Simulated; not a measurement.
Question: Spin polarisation of the 6d2 shell in neutral rutherfordium. Start: [Rn] 5f14 6d(up 1, down 1) 7s2; electrons of 6d are moved from spin down to spin up, other shells keep equal spins. Method: scalar-relativistic Kohn-Sham, PBE, spin-polarised, spherical densities, finite nucleus; Fermi nuclear charge, rms radius of each element as measured or else 0.836 A^(1/3) + 0.57 fm; computed with a radial shooting solver on a logarithmic mesh with Libxc functionals. Estimate the energy gained and the exchange splitting at a moment of 2 Bohr magnetons.

Answer: At moment 2 the spin-polarisation energy is -0.481 eV and the 6d exchange splitting 0.961 eV, that is 0.480 eV per Bohr magneton; E = -I m^2/4 would give I = 0.481 eV.

Run times: of two timed runs behind this, the shorter took 0.48 s of wall time and the longer 0.51 s, on one thread (processor not recorded).
